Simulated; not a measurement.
Reaction (redistribution): `C[CH](C)[Sn][OH]` + `[O]=[Nb]([OH])([OH])[F]` → `C[CH](C)[Sn][F]` + `[O]=[Nb]([OH])([OH])[OH]`

Gas-phase electronic energies from the program, PBE0-D4/def2-TZVP geometries. CCSD(T)/CBS is the MP2 limit (def2-TZVPP, def2-QZVPP) plus CCSD(T) − MP2 in def2-TZVPP, frozen cores. DFT in def2-TZVPP. HSE06 is defined as in plane-wave codes. Elements past krypton have def2 core potentials. For Nb, Sn outer-core shells are correlated without core-valence functions, which leaves a few kJ/mol of doubt a bond. Each species was taken in one conformer, which may not be the lowest.

```json
{"level": "LDA (SPW92)", "ΔE (kcal/mol)": "0.4", "difference from CCSD(T)/CBS": "1.3"}
{"level": "revPBE-D4", "ΔE (kcal/mol)": "0.7", "difference from CCSD(T)/CBS": "1.6"}
{"level": "BLYP-D4", "ΔE (kcal/mol)": "0.0", "difference from CCSD(T)/CBS": "0.9"}
{"level": "HSE06-D4", "ΔE (kcal/mol)": "-0.3", "difference from CCSD(T)/CBS": "0.6"}
{"level": "CAM-B3LYP-D4", "ΔE (kcal/mol)": "-1.0", "difference from CCSD(T)/CBS": "-0.1"}
{"level": "B2PLYP", "ΔE (kcal/mol)": "-0.3", "difference from CCSD(T)/CBS": "0.6"}
{"level": "PBE-QIDH", "ΔE (kcal/mol)": "-0.3", "difference from CCSD(T)/CBS": "0.6"}
{"level": "r2SCAN", "ΔE (kcal/mol)": "0.1", "difference from CCSD(T)/CBS": "1.0"}
{"level": "PBE0", "ΔE (kcal/mol)": "-0.5", "difference from CCSD(T)/CBS": "0.4"}
{"level": "BHLYP", "ΔE (kcal/mol)": "-1.7", "difference from CCSD(T)/CBS": "-0.8"}
{"level": "CCSD(T)/def2-SVP", "ΔE (kcal/mol)": "-0.3", "difference from CCSD(T)/CBS": "0.6"}
{"level": "MP2/def2-TZVPP", "ΔE (kcal/mol)": "0.4", "difference from CCSD(T)/CBS": "1.3"}
{"level": "CCSD(T)/def2-TZVPP", "ΔE (kcal/mol)": "0.2", "difference from CCSD(T)/CBS": "1.1"}
{"level": "MP2/def2-QZVPP", "ΔE (kcal/mol)": "-0.3", "difference from CCSD(T)/CBS": "0.6"}
{"level": "SCS-MP2/def2-QZVPP", "ΔE (kcal/mol)": "-0.6", "difference from CCSD(T)/CBS": "0.3"}
{"level": "HF/CBS(def2)", "ΔE (kcal/mol)": "-2.6", "difference from CCSD(T)/CBS": "-1.7"}
{"level": "CCSD(T)/CBS", "ΔE (kcal/mol)": "-0.9", "difference from CCSD(T)/CBS": "0"}
```

Largest T1 diagnostic among the species: 0.022, so the coupled-cluster value is less sure than usual.

From r2SCAN to r2SCAN0 (25 % exact exchange), in def2-TZVPP and without D4, ΔE moves by −0.7 kcal/mol. Leaving LDA and LC-ωPBE aside and taking each functional with its dispersion term where it has one, the values, not all of them listed here, spread over 2.1 kcal/mol, from BHLYP-D4 to revPBE-D4.

CCSD(T)/CBS has its own doubt, a few kJ/mol and more with outer-core shells, so smaller differences from it don't rank the levels.

Wall times of runs on species here (7 to 13 atoms): revPBE-D4/def2-TZVPP single point (4 runs), 1.4 to 2.6 s each; PBE0-D4/def2-TZVPP single point (4 runs), 1.8 to 3.3 s each; LC-wPBE/def2-TZVPP single point (3 runs), 2 to 3.3 s each; B3LYP-D4/def2-TZVPP single point (4 runs), 2.1 to 6 s each; MP2/def2-QZVPP single point (4 runs), 9 to 32 s each; CCSD(T)/def2-TZVPP single point (4 runs), 50 s to 6.8 min each. They ran on 4 to 8 threads of Arm Neoverse V1 or Arm Neoverse V2 (where recorded). Some hosts were shared, and the program was a development build.
